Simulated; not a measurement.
HfO tetraazaporphyrin (C₁₆H₈HfN₈O), relaxed as a singlet with RKS PBE-D4/def2-SVP, starting from the force-field geometry. Force threshold 0.03 eV/Å.

In the def2 sets Hf takes a core potential; there is no spin–orbit coupling. Single mean-field runs in def2-SVP are fitted with def2-universal-jkfit. The restricted singlet is unstable towards broken spin symmetry at other levels; at PBE-D4/def2-SVP this wasn't settled.

Start:

```xyz
34

C    -4.062   -0.550    1.309
C    -4.188    0.678    0.599
C    -2.948    1.052    0.128
N    -2.647    2.209   -0.606
C    -1.390    2.571   -1.094
C    -1.095    3.739   -1.827
C     0.271    3.717   -2.120
C     0.835    2.576   -1.567
N     2.186    2.187   -1.645
C     2.773    1.031   -1.050
C     4.083    0.643   -1.131
C     4.227   -0.564   -0.446
C     2.981   -0.932    0.050
N     2.680   -2.103    0.764
C     1.437   -2.483    1.278
C     1.115   -3.640    2.001
C    -0.228   -3.620    2.277
C    -0.797   -2.476    1.726
N    -2.160   -2.091    1.775
C    -2.719   -0.933    1.253
N    -2.022    0.053    0.522
N     0.226   -1.741    1.106
N     2.068    0.023   -0.343
N    -0.199    1.866   -0.928
H    -4.859   -1.081    1.785
H    -5.120    1.193    0.487
H    -1.806    4.499   -2.125
H     0.805    4.499   -2.680
H     4.905    1.193   -1.604
H     5.159   -1.093   -0.321
H     1.821   -4.402    2.312
H    -0.761   -4.389    2.852
Hf   -0.139   -0.399   -0.667
O    -0.430   -1.227   -2.069
```

| step | energy (eV) | largest force component (eV/Å) | SCF passes |
| --- | --- | --- | --- |
| 1 | -31942.3905 | 9.231 | 27 |
| 2 | -31944.5989 | 2.043 | 28 |
| 3 (rejected) | -31944.5616 | 2.278 | 28 |
| 4 | -31944.9939 | 0.266 | 28 |
| 5 | -31945.0383 | 0.180 | 23 |
| 6 | -31945.0908 | 0.191 | 28 |
| 7 | -31945.1042 | 0.126 | 22 |
| 8 | -31945.1104 | 0.017 | 24 |

Force components are those of the run's own axes.

End:

```xyz
34

C    -3.964   -0.470    1.389
C    -4.102    0.720    0.721
C    -2.854    0.955   -0.004
N    -2.578    2.087   -0.661
C    -1.382    2.406   -1.167
C    -1.048    3.731   -1.687
C     0.295    3.729   -1.968
C     0.805    2.402   -1.626
N     2.102    2.078   -1.644
C     2.615    0.945   -1.153
C     4.048    0.705   -0.989
C     4.186   -0.485   -0.322
C     2.840   -0.994   -0.064
N     2.584   -2.071    0.686
C     1.368   -2.445    1.097
C     1.131   -3.500    2.082
C    -0.211   -3.497    2.364
C    -0.820   -2.441    1.557
N    -2.097   -2.062    1.669
C    -2.629   -0.983    1.085
N    -2.010   -0.119    0.202
N     0.158   -1.863    0.770
N     1.921   -0.127   -0.625
N    -0.247    1.618   -1.193
H    -4.665   -0.966    2.069
H    -4.942    1.423    0.727
H    -1.770    4.551   -1.770
H     0.926    4.546   -2.335
H     4.822    1.406   -1.321
H     5.100   -0.984    0.020
H     1.927   -4.117    2.513
H    -0.768   -4.113    3.079
Hf   -0.209   -0.580   -0.988
O    -0.532   -1.485   -2.514
```

By distances, no bond broke or formed. The bond that changes most is Hf33–O34, from 1.65 to 1.80 Å (atoms count from 1).

No frequencies were taken in this run, so the end may be a saddle point.

Run time 28 s (2 threads of AMD EPYC 7R13 on a shared host and a share (18 GiB) of an NVIDIA H100 80GB HBM3).
